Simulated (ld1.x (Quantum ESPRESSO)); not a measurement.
Transferability test, TM potential for radium (Ra)

```
Element                 : Ra
Generator               : ld1.x (Quantum ESPRESSO) 7.5
Type                    : norm-conserving Troullier–Martins (Kleinman–Bylander form)
Functional              : PBE
Relativity              : scalar-relativistic
Frozen core             : [Xe] 4f14 5d10
Valence charge          : 10
Reference configuration : 6s2 6p6 6d0 7s2 7p0
Partial waves           : 6s (bound): rc 3.05 bohr; 6p (bound): rc 2.75 bohr; 6d (bound, empty): rc 3.20 bohr
Local potential         : the d channel
Core correction         : none
```

Occupied shells without a wave of their own: 7s. They enter only through the test configuration that unscreens the potential.

Energies are relative to the spin-unpolarised reference configuration 6s2 6p6 6d0 7s2 7p0; without spin polarisation the order of configurations can differ from experiment.

```csv
valence configuration,charge,ΔE all-electron (eV),error AE − PS (meV)
6s2 6p6 6d0 7s1 7p0,+1,5.445,-764
6s2 6p6 6d0 7s0 7p0,+2,15.593,-2092
6s2 6p6 6d0 7s1.5 7p0,+0.5,2.169,-324
6s2 6p5 6d0 7s2 7p0,+1,20.797,+40
6s2 6p6 6d1 7s1 7p0,0,1.981,-542
6s2 6p6 6d0.5 7s1.5 7p0,0,0.987,-272
```

(1) What are ΔE and the potential's error for 6s1 6p6 6d0 7s2 7p0?

Levels in the configuration 6s1 6p6 6d0 7s2 7p0:

```json
{"level": "6s", "all-electron (eV)": "-45.185", "pseudo (eV)": "-45.142"}
{"level": "6p", "all-electron (eV)": "-25.906", "pseudo (eV)": "-25.697"}
{"level": "7s", "all-electron (eV)": "-9.097", "pseudo (eV)": "-10.186"}
```

The potential misses its own reference levels by up to 0.5 eV.

Results:

(1) ΔE = 39.953 eV all-electron; the error (AE − PS) is +2.7 meV.

The 7s level has no wave, so the channel is fitted at the deeper level alone: the likely source of the large errors.

The run behind this took 2.7 s (wall time) on one thread (processor not recorded).
